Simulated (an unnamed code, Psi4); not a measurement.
The Psi4 input:
```
memory 2 GB

molecule mol {
-1 2
O     2.303248   -0.290449   -0.286432
C     0.911612   -0.122110   -0.116577
C     0.082304   -1.143964   -0.518850
C    -1.351792   -0.974351   -0.345545
C    -1.829961    0.195291    0.211657
C    -0.993544    1.214687    0.612345
C     0.442369    1.052634    0.442309
H     2.704579    0.518689    0.049408
H     0.484973   -2.049225   -0.952313
H    -2.021044   -1.769345   -0.656879
H    -2.908102    0.316867    0.339282
H    -1.377181    2.131133    1.049537
H     1.124869    1.842361    0.750383
}

set {
  basis sto-3g
  reference uhf
  freeze_core true
  mp2_type conv
  scf_type pk
  puream true
  d_convergence 1e-8
}

energy('mp2')
print_variables()
```

Q: Write the same job for the unnamed code.

A: This is not unique; one that fits is 
Unnamed-code input:
```yaml
crystal:
  periodic: [false, false, false]
  atoms:
    - {symbol: O, position_ang: [2.30324766, -0.29044936, -0.28643210]}
    - {symbol: C, position_ang: [0.91161207, -0.12210984, -0.11657696]}
    - {symbol: C, position_ang: [0.08230356, -1.14396439, -0.51884983]}
    - {symbol: C, position_ang: [-1.35179185, -0.97435132, -0.34554535]}
    - {symbol: C, position_ang: [-1.82996128, 0.19529056, 0.21165716]}
    - {symbol: C, position_ang: [-0.99354446, 1.21468726, 0.61234545]}
    - {symbol: C, position_ang: [0.44236935, 1.05263351, 0.44230941]}
    - {symbol: H, position_ang: [2.70457944, 0.51868873, 0.04940787]}
    - {symbol: H, position_ang: [0.48497307, -2.04922457, -0.95231280]}
    - {symbol: H, position_ang: [-2.02104399, -1.76934461, -0.65687925]}
    - {symbol: H, position_ang: [-2.90810189, 0.31686675, 0.33928197]}
    - {symbol: H, position_ang: [-1.37718144, 2.13113254, 1.04953689]}
    - {symbol: H, position_ang: [1.12486915, 1.84236136, 0.75038290]}
basis:
  gaussian:
    orbitals: STO-3G
total_charge: -1
magnetization: {spin_polarized: true, initial_magnetization: 1}
correlation: {method: mp2, electrons: outside_noble_gas}
accuracy: high
```

Both were run: Psi4 gave -301.863327 Eh and the unnamed code -301.863327 Eh, 0.000 mEh apart.
